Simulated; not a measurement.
Sm2+, configuration [Xe] 4f6.

Method: scalar-relativistic Kohn-Sham, AM05, spin-polarised, spherical densities, finite nucleus; open shells are filled with parallel spins first (spin-orbit coupling, left out, can overturn this in heavy ions); Fermi nuclear charge, rms radius 5.0819 fm; computed with a radial shooting solver on a logarithmic mesh with Libxc functionals.

Energy parts (eV):
total: -283520.79
kinetic: 302966.72
electron-nucleus: -689608.69
Hartree: 109333.36
exchange-correlation: -6212.18

Orbitals (lengths in bohr, moments of r in powers of bohr; r(max) is where P^2 peaks):
orbital  occ.  eigenvalue (eV)   r(max)      <r^2>
1s up       1        -46642.55  0.01450  0.0007058
1s down     1        -46642.55  0.01450  0.0007058
2s up       1        -7633.532  0.08221    0.01112
2s down     1        -7633.476  0.08221    0.01112
2p up       3        -6813.453  0.06637   0.008924
2p down     3        -6813.415  0.06637   0.008923
3s up       1        -1682.359   0.2339    0.07445
3s down     1        -1680.420   0.2338    0.07434
3p up       3        -1425.943   0.2292    0.07452
3p down     3        -1424.015   0.2291    0.07439
3d up       5        -1077.999   0.1877    0.06287
3d down     5        -1076.502   0.1876    0.06271
4s up       1        -345.7343   0.5397     0.3794
4s down     1        -341.1388   0.5395     0.3791
4p up       3        -261.4578   0.5633     0.4288
4p down     3        -256.8613   0.5630     0.4286
4d up       5        -143.2020   0.5879     0.5234
4d down     5        -138.5977   0.5875     0.5244
4f up       6         -17.0432   0.6138      1.263
4f down     0         -13.0374   0.6169      1.537
5s up       1         -57.6322    1.256      2.203
5s down     1         -54.8797    1.270      2.276
5p up       3         -37.2676    1.425      3.021
5p down     3         -35.2101    1.449      3.160

The highest occupied level is 4f up at -17.043 eV. Summed over all electrons, <r^2> = 40.47 bohr^2, which gives a Langevin (diamagnetic) susceptibility term of -32.1 x 10^-6 cm^3/mol. Spin moment in Bohr magnetons: 6. The spin density at the nucleus is 1.03 e/bohr^3 (1s 0.01, 2s -0.78, 3s -11.15, 4s 0.77, 5s 12.17). The electron density at the nucleus is 5.552e+05 e/bohr^3 (large components only). For comparison, the ionisation energy in NIST's Atomic Spectra Database is 23.6 eV (semi-empirical). In exact Kohn-Sham theory the highest level is minus the ionisation energy, but local and semilocal functionals leave it too shallow, through self-interaction and a potential that decays too fast; potentials with the right tail come closer. The density falls to 0.001 e/bohr^3 at r = 3.50 bohr.

The calculation behind this took 0.33 s (wall time) on one thread (processor not recorded).
